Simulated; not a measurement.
PBE against PBE0 for C2H8F2Si2 (SMILES F[SiH2]CC[SiH2]F), multiplicity 1. Each level is taken at its own relaxed geometries (where no basis is named, def2-TZVP; DFT functionals carry a dispersion term only where D3 is named).

The structure compared is the lowest at PBE0 among those that both levels reach and that pass the checks made (modes over 15 cm⁻¹, clear bonding, no singlet with degenerate open orbitals and, where defined, T1 under 0.022 for singlets or 0.03 for open shells and <S²> within 0.1 of the pure value). Its geometry at PBE0:

```xyz
14

F      2.3804    -1.8670     1.7484
Si     1.8286    -0.4522     1.2349
C      0.2642    -0.6791     0.2491
C     -0.2656     0.6793    -0.2469
Si    -1.8279     0.4521    -1.2360
F     -2.3769     1.8663    -1.7539
H      1.5702     0.3936     2.4279
H      2.8839     0.1679     0.3940
H     -0.4802    -1.1850     0.8740
H      0.4683    -1.3506    -0.5924
H     -0.4713     1.3502     0.5946
H      0.4795     1.1862    -0.8704
H     -2.8863    -0.1652    -0.3968
H     -1.5670    -0.3964    -2.4265
```
Charge 0, spin multiplicity 1.

| quantity | PBE | PBE0 | PBE − PBE0 |
|---|---|---|---|
| F[SiH2]CC[SiH2]F (C2) above F[SiH2]CC[SiH2]F (C2h) [another conformation, C–C–Si–F torsions 54° against 180°, Si–C–C–Si gauche against anti] (kcal/mol) | 1.2 | 1.2 | 0.0 |
| mean C–C bond (Å) | 1.549 | 1.540 | +0.009 |
| mean C–H bond (Å) | 1.103 | 1.096 | +0.007 |
| mean C–Si bond (Å) | 1.876 | 1.863 | +0.013 |
| mean F–Si bond (Å) | 1.623 | 1.603 | +0.020 |
| mean Si–H bond (Å) | 1.495 | 1.485 | +0.010 |
| highest mode (cm⁻¹) | 3016 | 3098 | -83 |
| harmonic zero-point energy (kcal/mol) | 58.12 | 59.99 | -1.87 |

Energy differences are electronic, without zero-point terms. The ab initio and DFT runs are restricted. Only some starts were tried; other isomers or loose complexes may lie lower. Modes are matched by rank, not by symmetry. 

PBE0 is itself an approximate functional, so these are differences between two approximations. Differences are taken before rounding.
Bonds are judged by distance (1.2 times the sum of covalent radii, 1.32 for bridging hydrogen, 1.5 where pieces are held stiffly; atoms across a flat four-ring of two O, N, S or halogen bridges, and doubly bridged s-block atoms, are not joined).
